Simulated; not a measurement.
Reactions of BClH$_{7}$NSi$_{2}$ (`[SiH3]N([SiH3])BCl`).

Gas-phase electronic energies from the program, PBE0-D4/def2-TZVP geometries. CCSD(T)/CBS is the MP2 limit (def2-TZVPP, def2-QZVPP) plus CCSD(T) − MP2 in def2-TZVPP, frozen cores. This one scheme is used for every species. DFT in def2-TZVPP. For Br outer-core shells are correlated without core-valence functions, which leaves a few kJ/mol of doubt a bond. Scalar relativity is left out up to krypton. One conformer a species, not always the lowest.

| reaction | HF/CBS(def2) (kJ/mol) | ωB97M-V (kJ/mol) | r2SCAN-D4 (kJ/mol) | PBE-D4 (kJ/mol) |
| --- | --- | --- | --- | --- |
| `[SiH3]N([SiH3])BCl` + H₂ → `BN([SiH3])[SiH3]` + HCl | 54 | 79 | 85 | 84 |
| `[SiH3]N([SiH3])BCl` → `BN([SiH3])[SiH2]Cl` | -19 | -10 | -7 | -4 |
| `[SiH3]N([SiH3])BCl` + `[NH2][AlH][AlH2]` → `[AlH2][BH]Cl` + `[NH2][AlH][N]([SiH3])[SiH3]` | 49 | 48 | 52 | 63 |
| `[SiH3]N([SiH3])BCl` + disilane → `[SiH3][SiH2]BCl` + `[SiH3]N[SiH3]` | 139 | 143 | 136 | 130 |
| `[SiH3]N([SiH3])BCl` + H–F → `FBN([SiH3])[SiH3]` + HCl | -71 | -51 | -51 | -42 |
| `[SiH3]N([SiH3])BCl` + HBr → `ClBBr` + `[SiH3]N[SiH3]` | 38 | 49 | 44 | 44 |
| `[SiH3]N([SiH3])BCl` + H₂S → `SBCl` + `[SiH3]N[SiH3]` | 38 | 44 | 37 | 35 |
| `[SiH3]N([SiH3])BCl` + `CC(C)(C)CO` → `OCBCl` + `CC(C)(C)N([SiH3])[SiH3]` | 183 | 163 | 163 | 154 |
| `[SiH3]N([SiH3])BCl` + `N[SiH2][CH2][AlH2]` → `N[SiH2]CBCl` + `[AlH2][N]([SiH3])[SiH3]` | 1 | 5 | 1 | 5 |
| `[SiH3]N([SiH3])BCl` + H₂O → `OBCl` + `[SiH3]N[SiH3]` | -41 | -21 | -24 | -19 |

**Question.** Give the CCSD(T)/CBS values in the same order. (Best estimate.)

**Answer.** The calculation gave: 77, -11, 52, 139, -44, 46, 44, 167, 3, -14 kJ/mol.

Largest T1 diagnostic: 0.014, for `[SiH3][SiH2]BCl`.

Wall-clock times of runs on species here (2 to 22 atoms): PBE-D4/def2-TZVPP single point (25 runs), 0.1 to 13 s each on 2 to 4 threads, plus one NVIDIA H100 GPU for 2 of the runs; PBE0-D4/def2-TZVP vibrational analysis (21 runs), 0.15 s to 3.5 min each on 2 to 4 threads. They ran on various AMD EPYC, Arm Neoverse and Intel Xeon processors (where recorded). Some hosts and some GPUs were shared, so the times are rough. The program was a development build.
